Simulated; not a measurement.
Values are calculated unless marked as measured or tabulated.
Ds C, configuration [Ne] 3s1.

Level of theory: scalar-relativistic Kohn-Sham, PBE, spin-unpolarised, spherical densities, point nucleus (a radial shooting solver on a logarithmic mesh with Libxc functionals).

Energy parts (Ry):
part                        energy
total                  -57372.4907
kinetic                 84314.9768
electron-nucleus      -144180.8992
Hartree                  2998.2715
exchange-correlation     -504.8398

Orbitals (lengths in bohr, moments of r in powers of bohr; <r^-3> diverges for s and p1/2):
orbital  occ.  eigenvalue (Ry)      <r^4>      <r>  <r^-3>
1s          2        -14390.38  6.800e-08  0.01006       -
2s          2        -3540.882  8.014e-06  0.04194       -
2p          6        -2871.186  9.299e-06  0.04189  110000
3s          1        -1428.801  0.0002285   0.1039       -
3p          0        -1237.456  0.0003015   0.1100   34170
3d          0        -1145.629  0.0002106  0.09914    3201
4s          0        -756.9978   0.002608   0.1960       -

The highest occupied level is 3s at -19439.8 eV. The density falls to 0.001 e/bohr^3 at r = 0.32 bohr. For comparison, the ionisation energy in NIST's Atomic Spectra Database is 19400 eV (theoretical). In exact Kohn-Sham theory the highest level is minus the ionisation energy, but local and semilocal functionals leave it too shallow, through self-interaction and a potential that decays too fast; potentials with the right tail come closer. Summed over all electrons, <r^2> = 0.02985 bohr^2, which gives a Langevin (diamagnetic) susceptibility term of -0.0236 x 10^-6 cm^3/mol.

Beside tabulated values, note that spin-unpolarised runs miss the spin-polarisation part of the exchange energy of open shells, and scalar-relativistic runs lack spin-orbit coupling.

The calculation behind this took 0.08 s of wall time on one thread (processor not recorded).
